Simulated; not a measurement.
Values are calculated unless marked as measured or tabulated.
Md XXXV, 67 electrons, occupied as [Kr] 4d10 4f14 5s2 5p5. Code: a radial shooting solver on a logarithmic mesh with Libxc functionals. Model: Dirac Kohn-Sham, LB94 model potential, spin-unpolarised, spherical densities, finite nucleus; open shells fill j = l - 1/2 first; Fermi nuclear charge, rms radius 5.89 fm (estimated from 0.836 A^(1/3) + 0.57 fm).

Spin-orbit splittings of the eigenvalues, e(l+1/2) - e(l-1/2), with zeta = 2 splitting/(2l+1) and mean radii in bohr:

| shell | occ. | splitting (eV) | zeta (eV) | <r> j=l-1/2 | <r> j=l+1/2 |
|---|---|---|---|---|---|
| 2p | 6 | 6204 | 4136 | 0.03866 | 0.05021 |
| 3p | 6 | 1467 | 978.2 | 0.1184 | 0.1389 |
| 3d | 10 | 280.4 | 112.2 | 0.1191 | 0.1249 |
| 4p | 6 | 405.6 | 270.4 | 0.2689 | 0.3069 |
| 4d | 10 | 72.63 | 29.05 | 0.2990 | 0.3096 |
| 4f | 14 | 20.92 | 5.976 | 0.2887 | 0.2936 |
| 5p | 5 | 131.7 | 87.81 | 0.5295 | 0.5869 |

Time and hardware: the run behind this needed 0.16 s of wall time on one thread (processor not recorded).
